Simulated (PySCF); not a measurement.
Fr⁷⁷⁺ (francium, charge +77): Hartree-Fock from Schrödinger to Dirac-Coulomb

Occupied: 1s1/2, 2s1/2, 2p1/2, 2p3/2. Hartree-Fock calculated with PySCF 2.14 in an even-tempered Gaussian basis (18 s from 22 bohr⁻², ratio 2.3; 16 p from 27 bohr⁻², ratio 2.3), Gaussian nucleus throughout. NR is non-relativistic, sf-X2C the spin-free one-electron X2C Hamiltonian, X2C adds the bare one-electron spin-orbit term, X2C-SNSO screens it by Boettger's factors, DC is four-component Dirac-Coulomb, and the Gaunt term is added at first order (total energies over the DC spinors, levels after relaxing the spinors in that mean field). QED terms are absent. Levels marked empty are virtual spinors of this ion.

```json
{"Hamiltonian": "NR", "E (hartree)": "-14389.5097", "E − E(DC) (hartree)": "1567.1374", "CPU seconds": "0.52"}
{"Hamiltonian": "sf-X2C", "E (hartree)": "-15901.9317", "E − E(DC) (hartree)": "54.7154", "CPU seconds": "0.42"}
{"Hamiltonian": "X2C", "E (hartree)": "-15948.8934", "E − E(DC) (hartree)": "7.7536", "CPU seconds": "0.42"}
{"Hamiltonian": "X2C-SNSO", "E (hartree)": "-15946.5048", "E − E(DC) (hartree)": "10.1423", "CPU seconds": "0.43"}
{"Hamiltonian": "DC", "E (hartree)": "-15956.6471", "E − E(DC) (hartree)": "0.0000", "CPU seconds": "27"}
{"Hamiltonian": "DC+Gaunt", "E (hartree)": "-15932.1892", "E − E(DC) (hartree)": "24.4578", "CPU seconds": "48"}
```

```tsv
level (eV)	NR	sf-X2C	X2C	X2C-SNSO	DC	DC+Gaunt
1s1/2	-97397.3	-109455.4	-109412.1	-109414.3	-109569.0	-109163.2
2s1/2	-22446.9	-25999.8	-25988.9	-25989.5	-26014.2	-25967.3
2p1/2	-21992.5	-23170.0	-25435.6	-25369.0	-25391.4	-25309.4
2p3/2	-21992.5	-23170.0	-22345.2	-22362.8	-22378.3	-22327.5
3s1/2 (empty)	-9466.0	-10600.5	-10598.6	-10598.7	-10604.7	-10592.0
3p1/2 (empty)	-9309.2	-9792.4	-10407.2	-10389.5	-10395.5	-10374.0
3p3/2 (empty)	-9309.2	-9792.4	-9563.2	-9568.1	-9571.4	-9558.1
```

```
interval (eV)      sf-X2C    X2C  X2C-SNSO     DC  DC+Gaunt
2p3/2 − 2p1/2  -5.878e-11   3090      3006   3013      2982
3p3/2 − 3p1/2   1.748e-10  844.0     821.4  824.1     816.0
```

Weight of the small component: 1s1/2 0.112, 2s1/2 0.0268, 2p1/2 0.0267, 2p3/2 0.0233, 3s1/2 0.0106, 3p1/2 0.0106, 3p3/2 0.00967.

Koopmans' value for the highest occupied level at DC+Gaunt: 22327.5 eV, against an ionisation energy of 22330 ± 120 eV (theoretical estimate listed by NIST; NIST Atomic Spectra Database, ionization energies); the former lacks relaxation, correlation, QED and recoil.

The whole ladder took 83 s of wall time on 1 thread of Intel(R) Xeon(R) Platinum 8259CL CPU @ 2.50GHz (shared host), launched as `OMP_NUM_THREADS=1 python relrun2.py TASK.json OUT` (a driver that calls PySCF for each Hamiltonian).
